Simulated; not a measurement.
Results of a calculation; reference values are marked as such.
All-electron atom: At XIII in [Xe] 4f14 5d5 (the NIST ground configuration). Code: a radial shooting solver on a logarithmic mesh with Libxc functionals. Model: Dirac Kohn-Sham, PBE, spin-unpolarised, spherical densities, finite nucleus; open shells fill j = l - 1/2 first; Fermi nuclear charge, rms radius 5.5391 fm.

Normalised radial functions P(r) = r R(r) (large component), r in bohr:

```
   r/bohr * 5d3/2, o 6s1/2 (the largest magnitude, 1.07, reaches the edge; | marks zero, & curves that meet)
  0.00186                             * o
 0.002865                             *  o
 0.004378                             *  o
 0.006744                             *   o
  0.01031                             *  o
  0.01587                             |&
  0.02445                          o  | *
  0.03736                        o    |   *
  0.05755                          o  |       *
  0.08864                             |   o      *
   0.1355                             |      &
   0.2086                     *   o   |
   0.3188             *     o         |
   0.4911                             | *       o
   0.7564                             |          o               *
    1.156          o                  |                        *
     1.78       o                     |      *
    2.743                         o   |*
    4.191                             &
```

5d3/2: eigenvalue -230.15 eV, 2 radial nodes at r = 0.171, 0.479 bohr, <r> = 0.980 bohr, 90 % of the charge inside 1.41 bohr. 6s1/2 (empty): eigenvalue -176.27 eV, 5 radial nodes at r = 0.0176, 0.0715, 0.184, 0.407, 0.889 bohr, <r> = 1.48 bohr, 90 % of the charge inside 2.06 bohr.

Timing: the run behind this took 0.18 s on one thread (processor not recorded).
